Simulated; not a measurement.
`C[SiH](C)[SiH2]F` + H₂ → `C[SiH2][SiH2]F` + CH₄ at 700 K and 1 bar (hydrogenolysis of the Si–C bond).

Program: an electronic-structure code. Geometries: PBE0-D4/def2-TZVP. ΔE: electronic, gas phase. CCSD(T)/CBS is the MP2 limit (def2-TZVPP, def2-QZVPP) plus CCSD(T) − MP2 in def2-TZVPP, frozen cores. This one scheme is used for every species. One conformer a species, not always the lowest.

```csv
species,CCSD(T)/CBS energy (Eh),H − E (kJ/mol),S (J/(mol·K))
`C[SiH](C)[SiH2]F`,-759.55313,369.7,542.0
H₂,-1.17544,46.8,155.3
`C[SiH2][SiH2]F`,-720.27653,274.7,474.1
CH₄,-40.46206,145.9,224.0
```

H − E and S are ideal-gas, rigid-rotor, harmonic terms from PBE0-D4/def2-TZVP, for one conformer and one mirror image of each species. For small species the MP2-based limit differs from directly extrapolated CCSD(T) by up to some mEh (0.8 for H₂); such offsets cancel only in part. 1 Eh = 2625.50 kJ/mol, R = 8.31446 J/(mol·K).

**Question.** By hand: ΔE, ΔH, ΔS and ΔG.

**Answer.** ΔE = (-720.27653) + (-40.46206) − (-759.55313) − (-1.17544) = -0.01002 Eh = -26.3 kJ/mol. Δ(H − E) = 274.7 + 145.9 − 369.7 − 46.8 = 4.1, so ΔH = -22.2 kJ/mol. ΔS = 474.1 + 224.0 − 542.0 − 155.3 = 0.8 J/(mol·K). ΔG = -22.2 − 700 × (0.8)/1000 = -22.8 kJ/mol.

**Question.** By hand: the equilibrium constant, and the temperature at which ΔG would vanish if ΔH and ΔS stayed fixed.

**Answer.** log₁₀ K = −ΔG/(RT ln 10) = 1.7. ΔH and −TΔS have one sign here, so there is no such temperature.

The number of gas molecules stays the same, so ΔS is small and ΔH decides. A doubt of 5 kJ/mol in ΔE shifts log₁₀ K by 0.4 here. Other conformers and mirror images would add mixing entropy, several J/(mol·K) or more a flexible species. Modes under 60 cm⁻¹, often nearly free rotors, make the harmonic entropy too high. These are equilibria of isolated gas molecules and say nothing of rates. Largest T1 diagnostic: 0.012 (customary marks: 0.02 for closed shells, 0.045 for open ones).

ΔS is within the doubt of such terms, so its sign, and with it that verdict, could turn.

Wall-clock times of runs on species here (2 to 14 atoms): PBE0-D4/def2-TZVPP single point (4 runs), 0.05 to 7.5 s each on 2 to 4 threads; CCSD(T)/def2-QZVPP single point (2 runs), 0.15 to 4.8 s each on 2 threads; PBE0-D4/def2-TZVP relaxation (4 runs), 0.15 to 58 s each on 2 to 4 threads; CCSD(T)/def2-TZVPP single point (4 runs), 0.1 s to 24 min each on 2 to 4 threads; MP2/def2-QZVPP single point (2 runs), 14 to 56 s each on 4 threads; PBE0-D4/def2-TZVP vibrational analysis (4 runs), 0.15 s to 6.3 min each on 2 to 4 threads. They ran on AMD EPYC 7B13 or Arm Neoverse N1 (where recorded). Some hosts were shared with other jobs. The program was a development build.
